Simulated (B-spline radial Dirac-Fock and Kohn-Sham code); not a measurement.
## Magnetic form factor of the 6d shell of Md⁺

System: mendelevium as Md⁺ in the configuration 1s2 2s2 2p6 3s2 3p6 3d10 4s2 4p6 4d10 4f14 5s2 5p6 5d10 5f13 6s2 6p6 6d1 (an excited configuration).

Input file task.json (cfg lists n, l and occupation; rrms is the nuclear radius in fm):

```json
{"items": [{
  "Z": 101,
  "q": 1,
  "cfg": [[1, 0, 2], [2, 0, 2], [2, 1, 6], [3, 0, 2], [3, 1, 6], [3, 2, 10], [4, 0, 2], [4, 1, 6], [4, 2, 10], [4, 3, 14], [5, 0, 2], [5, 1, 6], [5, 2, 10], [5, 3, 13], [6, 0, 2], [6, 1, 6], [6, 2, 1]],
  "A": 258,
  "rrms": 5.8921,
  "do": ["scatter"],
  "s": [0.0, 0.05, 0.1, 0.15, 0.2, 0.25, 0.3, 0.35, 0.4, 0.45, 0.5, 0.6, 0.7, 0.8, 0.9, 1.0, 1.1, 1.2, 1.4, 1.6, 1.8, 2.0, 2.5, 3.0, 3.5, 4.0, 5.0, 6.0],
  "pz": [0, 0.1, 0.15, 0.22, 0.32, 0.46, 0.68, 1.0, 1.5, 2.1, 3.1, 4.6, 6.8, 9.9, 15.0, 21.0, 31.0, 46.0, 68.0, 99.0, 150.0],
  "hv_scatter": [1000, 8047.8, 10000, 30000, 50000, 100000, 200000, 1000000]
}]}
```

Run with: `python xray_run.py task.json out`

Calculated with a radial B-spline solver, using relativistic Hartree-Fock (Dirac-Fock) wave functions, averaged over the configuration. ⟨j_K⟩ is the integral of the 6d radial density with the spherical Bessel function j_K(4πsr), s = sin θ/λ.

```csv
s (Å⁻¹),⟨j0⟩,⟨j2⟩,⟨j4⟩
0,1.0000,0.0000,0.0000
0.05,0.7910,0.0789,0.0034
0.1,0.4045,0.1892,0.0314
0.15,0.1361,0.2075,0.0746
0.2,0.0171,0.1633,0.0999
0.25,-0.0201,0.1090,0.1012
0.3,-0.0239,0.0654,0.0889
0.35,-0.0168,0.0353,0.0721
0.4,-0.0076,0.0161,0.0554
0.45,0.0000,0.0049,0.0407
0.5,0.0053,-0.0009,0.0286
0.6,0.0092,-0.0033,0.0120
0.7,0.0077,-0.0008,0.0032
0.8,0.0045,0.0022,-0.0003
0.9,0.0016,0.0040,-0.0009
1,-0.0003,0.0044,-0.0001
1.1,-0.0010,0.0039,0.0010
1.2,-0.0009,0.0030,0.0019
1.4,0.0002,0.0010,0.0027
1.6,0.0011,-0.0001,0.0022
```

Radial moments of the shell: ⟨r²⟩ = 12.92, ⟨r⁴⟩ = 316.0, ⟨r⁶⟩ = 12650 in powers of bohr.
